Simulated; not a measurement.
`BCCO` → `[CH2]` (triplet) + `BCO` at 400 K and 1 bar (formal loss of a carbene).

Computed with an electronic-structure code on PBE0-D4/def2-TZVP structures; ΔE is electronic, products minus reactants. CCSD(T)/CBS is the MP2 limit (def2-TZVPP, def2-QZVPP) plus CCSD(T) − MP2 in def2-TZVPP, frozen cores. This one scheme is used for every species. Triplets are unrestricted, without spin–orbit coupling. Each species was taken in one conformer, which may not be the lowest. Close contacts that the SMILES don't draw, and that count in the energies: O···B 1.68 Å in `BCO`.

```json
{"species": "`BCCO`", "CCSD(T)/CBS energy (Eh)": "-180.25388", "H − E (kJ/mol)": "264.3", "S (J/(mol·K))": "338.4"}
{"species": "`[CH2]` (triplet)", "CCSD(T)/CBS energy (Eh)": "-39.09499", "H − E (kJ/mol)": "59.0", "S (J/(mol·K))": "205.7"}
{"species": "`BCO`", "CCSD(T)/CBS energy (Eh)": "-140.98918", "H − E (kJ/mol)": "187.3", "S (J/(mol·K))": "278.3"}
```

H − E and S are ideal-gas, rigid-rotor, harmonic terms from PBE0-D4/def2-TZVP, for one conformer and one mirror image of each species, with the whole ground term of open shells counted as degenerate. 1 Eh = 2625.50 kJ/mol, R = 8.31446 J/(mol·K).

Q: By hand: ΔE, ΔH, ΔS and ΔG.

A: ΔE = (-39.09499) + (-140.98918) − (-180.25388) = 0.16971 Eh = 445.6 kJ/mol. Δ(H − E) = 59.0 + 187.3 − 264.3 = -18.0, so ΔH = 427.6 kJ/mol. ΔS = 205.7 + 278.3 − 338.4 = 145.6 J/(mol·K). ΔG = 427.6 − 400 × (145.6)/1000 = 369.4 kJ/mol.

Q: By hand: the equilibrium constant, and the temperature at which ΔG would vanish if ΔH and ΔS stayed fixed.

A: log₁₀ K = −ΔG/(RT ln 10) = -48.2. ΔG = 0 at ΔH/ΔS = 2937 K, far beyond where these terms or the molecules hold.

The number of gas molecules changes by +1, which sets the sign of ΔS. A doubt of 5 kJ/mol in ΔE shifts log₁₀ K by 0.7 here. Other conformers and mirror images would add mixing entropy, several J/(mol·K) or more a flexible species. A triplet takes part, so the spin changes. These are equilibria of isolated gas molecules and say nothing of rates. Largest T1 diagnostic: 0.012 (customary marks: 0.02 for closed shells, 0.045 for open ones).

Wall-clock times of runs on species here (3 to 11 atoms): PBE0-D4/def2-TZVPP single point (3 runs), 0.5 to 1.6 s each; CCSD(T)/def2-QZVPP single point, 5.5 s; MP2/def2-QZVPP single point (2 runs), 10 to 15 s each; PBE0-D4/def2-TZVP relaxation (3 runs), 2.4 to 23 s each; CCSD(T)/def2-TZVPP single point (3 runs), 1 to 72 s each; PBE0-D4/def2-TZVP vibrational analysis (3 runs), 1.9 to 74 s each. They ran on 2 threads of various AMD EPYC, Arm Neoverse and Intel Xeon processors. The hosts were shared, and the program was a development build.
